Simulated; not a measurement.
Born–Oppenheimer molecular dynamics of H7PSn (9 atoms, charge 0, multiplicity 1). It starts at the highest image of a converged band. Of that band: Neighbouring images differ by up to 3.0 eV, so the band resolves the path poorly. A vibrational analysis at the climbing image gives one clearly imaginary mode, 1787i cm⁻¹: a first-order saddle point.

These are results of an electronic-structure code, RKS BHLYP-D4/def2-SVP, not measurements.

```
ensemble                      : NVE (velocity Verlet)
time step                     : 0.5 fs
steps asked                   : 200
starting velocities drawn for : 100 K
seed                          : 4237
```

Frames 0.5 fs apart, positions in Å, forces in eV/Å.

Velocities at 90 fs (Å/ps):

```
Sn 2.33 0.59 -0.86
H 43.00 -40.33 109.02
H 23.50 -1.79 -23.04
H -35.91 -29.07 -27.96
H -36.19 30.97 -26.46
P -9.13 0.30 -1.82
H -30.86 20.55 11.58
H -20.37 -8.18 2.54
H 63.18 -50.62 111.69
```

```xyz
9
Properties=species:S:1:pos:R:3:forces:R:3 time_fs=90 energy_less_start_eV=-2.353 T=2701
Sn -0.285 0.107 -0.199 2.79 1.00 -2.12
H 3.282 -3.697 8.604 -0.90 0.81 0.06
H 1.092 -0.147 0.811 -0.38 0.14 -0.13
H -0.242 1.523 -1.258 0.20 0.07 0.99
H -0.176 -0.753 -1.659 0.07 -0.89 0.14
P -2.493 0.000 0.480 -2.60 -0.02 1.06
H -2.349 -1.179 1.222 -0.10 -0.42 0.13
H -2.387 0.799 1.645 0.01 0.13 -0.07
H 2.698 -3.168 8.646 0.90 -0.81 -0.06
9
Properties=species:S:1:pos:R:3:forces:R:3 time_fs=90.5 energy_less_start_eV=-2.342 T=2688
Sn -0.284 0.107 -0.199 2.66 0.92 -2.10
H 3.303 -3.717 8.659 -0.58 0.53 0.04
H 1.103 -0.148 0.799 -0.41 0.14 -0.15
H -0.260 1.508 -1.271 0.23 0.16 0.99
H -0.194 -0.739 -1.672 0.09 -0.92 0.17
P -2.497 0.001 0.479 -2.52 0.08 0.98
H -2.365 -1.169 1.228 -0.08 -0.56 0.17
H -2.397 0.795 1.646 0.02 0.18 -0.06
H 2.731 -3.194 8.702 0.58 -0.53 -0.04
9
Properties=species:S:1:pos:R:3:forces:R:3 time_fs=91 energy_less_start_eV=-2.327 T=2671
Sn -0.283 0.107 -0.200 2.53 0.82 -2.10
H 3.322 -3.735 8.714 -0.14 0.13 0.01
H 1.113 -0.148 0.787 -0.42 0.15 -0.16
H -0.277 1.494 -1.282 0.26 0.26 0.98
H -0.211 -0.727 -1.685 0.11 -0.94 0.22
P -2.502 0.001 0.478 -2.43 0.15 0.92
H -2.381 -1.161 1.234 -0.06 -0.66 0.20
H -2.407 0.792 1.647 0.02 0.22 -0.06
H 2.765 -3.222 8.758 0.14 -0.13 -0.01
9
Properties=species:S:1:pos:R:3:forces:R:3 time_fs=91.5 energy_less_start_eV=-2.304 T=2646
Sn -0.281 0.108 -0.200 2.38 0.72 -2.09
H 3.341 -3.752 8.768 0.38 -0.35 -0.03
H 1.123 -0.148 0.774 -0.43 0.15 -0.17
H -0.293 1.481 -1.290 0.28 0.35 0.96
H -0.229 -0.717 -1.697 0.12 -0.95 0.27
P -2.507 0.001 0.478 -2.33 0.19 0.88
H -2.397 -1.154 1.241 -0.05 -0.73 0.21
H -2.417 0.789 1.648 0.03 0.26 -0.06
H 2.799 -3.250 8.813 -0.38 0.35 0.03
9
Properties=species:S:1:pos:R:3:forces:R:3 time_fs=92 energy_less_start_eV=-2.274 T=2614
Sn -0.280 0.108 -0.201 2.23 0.61 -2.10
H 3.360 -3.771 8.823 0.87 -0.81 -0.08
H 1.131 -0.148 0.762 -0.43 0.15 -0.16
H -0.309 1.468 -1.296 0.30 0.45 0.93
H -0.246 -0.709 -1.708 0.14 -0.94 0.34
P -2.513 0.001 0.477 -2.23 0.19 0.86
H -2.413 -1.149 1.248 -0.04 -0.76 0.20
H -2.427 0.786 1.649 0.03 0.29 -0.06
H 2.833 -3.277 8.869 -0.87 0.81 0.08
9
Properties=species:S:1:pos:R:3:forces:R:3 time_fs=92.5 energy_less_start_eV=-2.248 T=2586
Sn -0.279 0.108 -0.201 2.06 0.50 -2.11
H 3.382 -3.791 8.877 1.20 -1.14 -0.11
H 1.138 -0.147 0.748 -0.41 0.14 -0.15
H -0.325 1.457 -1.299 0.32 0.55 0.89
H -0.263 -0.703 -1.719 0.15 -0.93 0.41
P -2.518 0.001 0.477 -2.13 0.16 0.86
H -2.429 -1.145 1.256 -0.03 -0.74 0.16
H -2.437 0.785 1.650 0.03 0.32 -0.06
H 2.864 -3.302 8.925 -1.20 1.14 0.11
9
Properties=species:S:1:pos:R:3:forces:R:3 time_fs=93 energy_less_start_eV=-2.237 T=2574
Sn -0.277 0.109 -0.202 1.89 0.38 -2.12
H 3.406 -3.814 8.932 1.27 -1.21 -0.12
H 1.145 -0.146 0.735 -0.39 0.13 -0.13
H -0.339 1.446 -1.300 0.33 0.64 0.84
H -0.280 -0.700 -1.729 0.17 -0.91 0.48
P -2.523 0.001 0.476 -2.02 0.10 0.90
H -2.445 -1.144 1.264 -0.02 -0.69 0.10
H -2.447 0.784 1.650 0.04 0.34 -0.07
H 2.893 -3.324 8.981 -1.27 1.21 0.12
9
Properties=species:S:1:pos:R:3:forces:R:3 time_fs=93.5 energy_less_start_eV=-2.245 T=2581
Sn -0.276 0.109 -0.203 1.70 0.27 -2.13
H 3.434 -3.840 8.986 1.05 -1.01 -0.11
H 1.150 -0.145 0.721 -0.35 0.12 -0.10
H -0.352 1.438 -1.300 0.35 0.73 0.79
H -0.296 -0.699 -1.737 0.19 -0.88 0.55
P -2.529 0.002 0.476 -1.92 0.02 0.95
H -2.461 -1.144 1.272 -0.01 -0.60 0.02
H -2.457 0.784 1.651 0.04 0.35 -0.08
H 2.918 -3.344 9.038 -1.05 1.01 0.11
9
Properties=species:S:1:pos:R:3:forces:R:3 time_fs=94 energy_less_start_eV=-2.261 T=2598
Sn -0.274 0.110 -0.203 1.51 0.15 -2.15
H 3.464 -3.869 9.039 0.62 -0.60 -0.07
H 1.154 -0.143 0.707 -0.30 0.11 -0.06
H -0.365 1.431 -1.297 0.36 0.81 0.73
H -0.311 -0.700 -1.744 0.21 -0.85 0.61
P -2.535 0.002 0.475 -1.81 -0.08 1.02
H -2.477 -1.146 1.281 -0.01 -0.49 -0.07
H -2.466 0.784 1.651 0.04 0.35 -0.09
H 2.941 -3.361 9.094 -0.62 0.60 0.07
9
Properties=species:S:1:pos:R:3:forces:R:3 time_fs=94.5 energy_less_start_eV=-2.274 T=2612
Sn -0.273 0.110 -0.204 1.31 0.05 -2.16
H 3.496 -3.899 9.093 0.11 -0.11 -0.01
H 1.158 -0.141 0.693 -0.25 0.10 -0.02
H -0.377 1.426 -1.293 0.37 0.87 0.68
H -0.327 -0.703 -1.750 0.23 -0.81 0.67
P -2.541 0.002 0.475 -1.70 -0.20 1.10
H -2.493 -1.148 1.289 0.00 -0.36 -0.16
H -2.476 0.786 1.651 0.05 0.35 -0.11
H 2.962 -3.376 9.151 -0.11 0.11 0.01
9
Properties=species:S:1:pos:R:3:forces:R:3 time_fs=95 energy_less_start_eV=-2.278 T=2617
Sn -0.271 0.110 -0.205 1.11 -0.05 -2.17
H 3.528 -3.929 9.146 -0.36 0.35 0.04
H 1.161 -0.139 0.678 -0.18 0.08 0.03
H -0.388 1.423 -1.287 0.37 0.93 0.62
H -0.341 -0.708 -1.754 0.24 -0.77 0.73
P -2.547 0.002 0.475 -1.60 -0.31 1.18
H -2.510 -1.152 1.297 0.01 -0.23 -0.26
H -2.485 0.788 1.650 0.05 0.34 -0.12
H 2.984 -3.391 9.208 0.36 -0.35 -0.04
9
Properties=species:S:1:pos:R:3:forces:R:3 time_fs=95.5 energy_less_start_eV=-2.276 T=2616
Sn -0.270 0.111 -0.206 0.90 -0.14 -2.19
H 3.559 -3.958 9.200 -0.72 0.72 0.08
H 1.164 -0.137 0.664 -0.12 0.07 0.08
H -0.398 1.422 -1.280 0.38 0.97 0.57
H -0.355 -0.715 -1.757 0.26 -0.72 0.77
P -2.554 0.002 0.475 -1.50 -0.41 1.27
H -2.526 -1.156 1.305 0.02 -0.09 -0.35
H -2.495 0.792 1.649 0.05 0.32 -0.14
H 3.006 -3.408 9.265 0.72 -0.72 -0.08
```

Of the whole run (100 fs, mean temperature of the second half 2768 K): The conserved energy stayed within 0.15 meV per atom of its start (net change 0.065 meV per atom), so the integration is sound. The kinetic energy rose, since the run started high on the potential surface and went downhill. It ends in pieces (H2 + H5PSn), so much of that is their flight and rotation, not heat. A run of 0.1 ps of so small a system gives no equilibrium averages. The orbitals stay closed-shell, which can raise the energy where a bond breaks towards radicals; this wasn't checked here.

Time of the run: 5.3 min on 1 thread of Intel(R) Xeon(R) 6975P-C (Granite Rapids), with other jobs on the host, peak memory 0.2 GiB.
